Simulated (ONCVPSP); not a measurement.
## Transferability test, ONCV potential for americium

ONCVPSP 4.0.1 input, shortened (lines: element, Z, core and valence counts, functional; n l f; lmax; l rc ep ncon nbas qcut; lloc lpopt rc5 dvloc0; l nproj debl; icmod fcfact rcfact), PBE, scalar-relativistic:

```
  Am 95.00   13    4        4      upf
    1    0    2.00
    2    0    2.00
    2    1    6.00
    3    0    2.00
    3    1    6.00
    3    2   10.00
    4    0    2.00
    4    1    6.00
    4    2   10.00
    4    3   14.00
    5    0    2.00
    5    1    6.00
    5    2   10.00
    5    3    7.00
    6    0    2.00
    6    1    6.00
    7    0    1.50
    3
    0    1.95    0.00    4    7    4.90
    1    1.90    0.00    3    7    3.60
    2    1.60    0.05    5    8    5.70
    3    1.55    0.00    4    9    9.50
    4    5    1.50   -1.00
    0    2    3.30
    1    2    0.80
    2    2    3.90
    3    3    3.70
    0    0.00    0.00
```

In the p channel the program set the typed energies aside and used -0.952, 0.250 Ha.

Energies are relative to the spin-unpolarised reference configuration 5f7 6s2 6p6 7s1.5; without spin polarisation the order of configurations can differ from experiment. Not all tests gave a result: 1 of 4 tests not solved or not reliable.

| valence configuration | charge | ΔE all-electron (eV) | error AE − PS (meV) |
| --- | --- | --- | --- |
| 5f7 6s2 6p6 7s2 | 0 | -2.552 | +1.7 |
| 5f7 6s2 6p6 7s1 | +1 | 3.841 | -3.0 |
| 5f7 6s2 6p6 7s0 | +2 | 15.716 | -10 |

Note: ghosts flagged at negative energy: d at -89.0 eV, s at -0.05 eV; GHOST(+) flagged for p at 91.4 eV. A true bound ghost makes a file unfit for plane-wave use.

Cost: the ONCVPSP run behind this took 5.8 s of wall time on one thread (processor not recorded).
